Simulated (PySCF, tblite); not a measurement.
Isomers of C3H10O3SSi, one GFN2-xTB conformer each. Single-point energies are computed at PBE0/pcSseg-1 (PySCF, gas phase, no added dispersion term), electronic only.

| SMILES | GFN2-xTB relative energy (kcal/mol) |
| --- | --- |
| COCCS[SiH](O)O | 19.3 |
| CS(=O)(=O)COC[SiH3] | 114.1 |
| C[C@@H]([SiH](O)O)[S@](C)=O | 38.3 |
| C[Si@@H](O)OC[S@](C)=O | 41.7 |
| C[C@@H]([SiH](O)O)[S@@](C)=O | 37.7 |
| CO[Si](O)(OC)SC | 0.0 |
| C[Si@@H](O)OC[S@@](C)=O | 44.3 |
| C[SiH2]OCS(C)(=O)=O | 74.7 |

Conformers: `[CH3:1][O:2][CH2:3][CH2:4][S:5][SiH:6]([OH:7])[OH:8]` with C1–O2–C3–C4 74°, O2–C3–C4–S5 177°, C3–C4–S5–Si6 -73°, C4–S5–Si6–O7 -178°, S5–Si6–O7–H 41°; `[CH3:1][S:2](=[O:3])(=[O:4])[CH2:5][O:6][CH2:7][SiH3:8]` with C1–S2–C5–O6 51°, S2–C5–O6–C7 78°, C5–O6–C7–Si8 -174°; `[CH3:1][C@@H:2]([SiH:3]([OH:4])[OH:5])[S@:6]([CH3:7])=[O:8]` with C1–C2–Si3–O4 62°, C2–Si3–O4–H 33°, C2–Si3–O5–H 157°, C1–C2–S6–C7 51°; `[CH3:1][Si@@H:2]([OH:3])[O:4][CH2:5][S@:6]([CH3:7])=[O:8]` with C1–Si2–O3–H 152°, C1–Si2–O4–C5 176°, Si2–O4–C5–S6 75°, O4–C5–S6–C7 45°; `[CH3:1][C@@H:2]([SiH:3]([OH:4])[OH:5])[S@@:6]([CH3:7])=[O:8]` with C1–C2–Si3–O4 176°, C2–Si3–O4–H -40°, C2–Si3–O5–H -158°, C1–C2–S6–C7 85°; `[CH3:1][O:2][Si:3]([OH:4])([O:5][CH3:6])[S:7][CH3:8]` with C1–O2–Si3–O4 -73°, O2–Si3–O4–H -91°, O2–Si3–O5–C6 -50°, O2–Si3–S7–C8 -175°; `[CH3:1][Si@@H:2]([OH:3])[O:4][CH2:5][S@@:6]([CH3:7])=[O:8]` with C1–Si2–O3–H 153°, C1–Si2–O4–C5 179°, Si2–O4–C5–S6 75°, O4–C5–S6–C7 178°; `[CH3:1][SiH2:2][O:3][CH2:4][S:5]([CH3:6])(=[O:7])=[O:8]` with C1–Si2–O3–C4 -166°, Si2–O3–C4–S5 -41°, O3–C4–S5–C6 -66°.

**Question.** What does PBE0/pcSseg-1 give for the same structures?

**Answer.** 
```tsv
SMILES	PBE0/pcSseg-1 E (Eh)	PBE0/pcSseg-1 (kcal/mol)	GFN2-xTB (kcal/mol)	point group
CO[Si](O)(OC)SC	-1033.13060	0.0	0.0	C1
COCCS[SiH](O)O	-1033.08153	30.8	19.3	C1
C[C@@H]([SiH](O)O)[S@@](C)=O	-1033.04025	56.7	37.7	C1
C[C@@H]([SiH](O)O)[S@](C)=O	-1033.03877	57.6	38.3	C1
C[Si@@H](O)OC[S@](C)=O	-1033.03366	60.8	41.7	C1
C[Si@@H](O)OC[S@@](C)=O	-1033.02961	63.4	44.3	C1
C[SiH2]OCS(C)(=O)=O	-1032.94582	116.0	74.7	C1
CS(=O)(=O)COC[SiH3]	-1032.88971	151.2	114.1	C1
```

Both levels put the same isomer lowest; measured from each level's own lowest isomer, the values differ by up to 41.3 kcal/mol (C[SiH2]OCS(C)(=O)=O: 74.7 against 116.0). As drawn, the lowest has an O–H bond and an Si–O bond, which the highest lacks; the highest has an Si–C bond and an S=O bond, which the lowest lacks. Neighbours under 2.5 kcal/mol apart (C[C@@H]([SiH](O)O)[S@@](C)=O and C[C@@H]([SiH](O)O)[S@](C)=O) can change places with a better method, another conformer or zero-point energy. C[C@@H]([SiH](O)O)[S@@](C)=O and C[C@@H]([SiH](O)O)[S@](C)=O are stereoisomers, 0.9 kcal/mol apart in the conformers taken. C[Si@@H](O)OC[S@](C)=O and C[Si@@H](O)OC[S@@](C)=O are stereoisomers, 2.6 kcal/mol apart in the conformers taken.

**Question.** Which frontier levels, dipoles and rotational constants go with these structures?

**Answer.** 
| SMILES | HOMO (eV, PBE0/pcSseg-1) | LUMO (eV) | dipole (D) | A, B, C (MHz) |
| --- | --- | --- | --- | --- |
| CO[Si](O)(OC)SC | -6.79 | 0.78 | 1.17 | 1520, 1233, 968.2 |
| COCCS[SiH](O)O | -6.92 | 0.24 | 1.03 | 3193, 648.4, 565.4 |
| C[C@@H]([SiH](O)O)[S@@](C)=O | -7.00 | 0.30 | 3.38 | 2278, 1059, 801.8 |
| C[C@@H]([SiH](O)O)[S@](C)=O | -6.98 | 0.26 | 3.35 | 2635, 998.4, 860.6 |
| C[Si@@H](O)OC[S@](C)=O | -7.12 | 0.42 | 3.94 | 2564, 945.6, 873.3 |
| C[Si@@H](O)OC[S@@](C)=O | -7.20 | 0.20 | 4.80 | 3311, 815.5, 707.1 |
| C[SiH2]OCS(C)(=O)=O | -8.06 | 0.61 | 3.26 | 3293, 859.2, 841.6 |
| CS(=O)(=O)COC[SiH3] | -7.66 | 0.54 | 3.46 | 3161, 715.6, 702.2 |

**Question.** What happens when harmonic zero-point energies from GFN2-xTB frequencies are added?

**Answer.** 
```csv
SMILES,ZPE (kcal/mol),electronic (kcal/mol),with ZPE (kcal/mol)
CO[Si](O)(OC)SC,84.9,0.0,0.0
COCCS[SiH](O)O,84.1,30.8,30.0
C[C@@H]([SiH](O)O)[S@@](C)=O,83.2,56.7,55.0
C[C@@H]([SiH](O)O)[S@](C)=O,83.4,57.6,56.2
C[Si@@H](O)OC[S@](C)=O,83.0,60.8,59.0
C[Si@@H](O)OC[S@@](C)=O,82.8,63.4,61.3
C[SiH2]OCS(C)(=O)=O,82.0,116.0,113.0
CS(=O)(=O)COC[SiH3],79.9,151.2,146.2
```

The zero-point energies span 5.0 kcal/mol. The order is unchanged.

Wall time of the runs with 18 atoms in the input: PBE0/pcSseg-1 NMR shielding in PySCF (8 runs), 42 to 68 s each. They ran on one thread of Arm Neoverse N1 or Arm Neoverse V1. The times give a sense of scale. The hosts were shared with other jobs, which can slow a run.
